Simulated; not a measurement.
The same substitution along the group F, Cl, Br.

Calculated with an electronic-structure code (gas phase, PBE0-D4/def2-TZVP geometries, no zero-point term in ΔE). CBS: MP2 limit from def2 TZ/QZ plus the TZ coupled-cluster correction, frozen cores. DFT in def2-TZVPP. def2 core potentials past Kr. For Br, Sn outer-core shells are correlated without core-valence functions, which leaves a few kJ/mol of doubt a bond. Scalar relativity is left out up to krypton. Each species was taken in one conformer, which may not be the lowest.

| reaction | HF/CBS(def2) (kJ/mol) | PBE0-D4 (kJ/mol) | B2PLYP (kJ/mol) | PBE-D4 (kJ/mol) | CCSD(T)/CBS(def2) (kJ/mol) |
| --- | --- | --- | --- | --- | --- |
| `CCC(C)F` + `[SH][Sn][SH]` → `C[S][Sn][SH]` + `CCCF` | 37 | 29 | 30 | 26 | 30 |
| `CCC(C)Cl` + `[SH][Sn][SH]` → `C[S][Sn][SH]` + `CCCCl` | 28 | 22 | 23 | 19 | 25 |
| `CCC(C)Br` + `[SH][Sn][SH]` → `C[S][Sn][SH]` + `CCCBr` | 25 | 21 | 22 | 18 | 24 |

Largest T1 diagnostic: 0.016, for `[SH][Sn][SH]`.

Wall times of runs on species here: PBE0-D4/def2-TZVP vibrational analysis (5 runs), 71 s to 3.3 min each. They ran on 2 to 4 threads of various AMD EPYC, Arm Neoverse and Intel Xeon processors (where recorded), plus one NVIDIA H100 GPU for one of the runs. Some shared hosts and GPUs; development build.
